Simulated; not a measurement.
Problem. All-electron atom: Cf+ in [Rn] 5f10 7s1. Calculated with a radial shooting solver on a logarithmic mesh with Libxc functionals: Dirac Kohn-Sham, LDA (Slater exchange, Perdew-Wang correlation), spin-unpolarised, spherical densities, finite nucleus; open shells fill j = l - 1/2 first; Fermi nuclear charge, rms radius 5.84 fm (estimated from 0.836 A^(1/3) + 0.57 fm). Some entries of the table are withheld. Estimate them.

orbital  occ.  eigenvalue (Ry)  r(max) (bohr)  <1/r> (bohr^-1)
1s1/2       2        -9923.510       0.007220            137.6
2s1/2       2        -1899.799        0.04401            35.34
2p1/2       2        -1839.141            (1)            35.39
2p3/2       4        -1452.514            (2)            24.53
3s1/2       2        -489.3713         0.1247            12.76
3p1/2       2        -460.9862         0.1148            12.69
3p3/2       4        -370.4457         0.1340            9.804
3d3/2       4        -325.2875         0.1025            9.712
3d5/2       6        -307.6074         0.1075            9.170
4s1/2       2        -129.3614         0.2765            5.479
4p1/2       2        -116.1928         0.2716            5.377
4p3/2       4        -91.82448         0.3083            4.383
4d3/2       4        -70.85502         0.2950            4.212
4d5/2       6        -66.47981         0.3052            4.020
4f5/2       6        -38.82390         0.2554            3.778
4f7/2       8        -37.62456         0.2598            3.706
5s1/2       2        -29.81963         0.5646            2.482
5p1/2       2        -24.42788         0.5766            2.373
5p3/2       4        -18.19676         0.6504            1.992
5d3/2       4        -10.27366         0.6915            1.772
5d5/2       6         -9.34874         0.7150            1.695
6s1/2       2         -4.60226          1.190              (3)
6p1/2       2         -3.01621          1.291              (4)
6p3/2       4         -2.06285          1.510              (5)
5f5/2       6         -0.84677            (6)            1.151
5f7/2       4         -0.72813            (7)            1.110
7s1/2       1         -0.70857          3.096           0.3528

Solution. 
(1) 2p1/2 r(max) (bohr): 0.03076
(2) 2p3/2 r(max) (bohr): 0.04051
(3) 6s1/2 <1/r> (bohr^-1): 1.030
(4) 6p1/2 <1/r> (bohr^-1): 0.9104
(5) 6p3/2 <1/r> (bohr^-1): 0.7422
(6) 5f5/2 r(max) (bohr): 0.8653
(7) 5f7/2 r(max) (bohr): 0.8840

Cost: the run behind this took 0.19 s of wall time on one thread (processor not recorded).
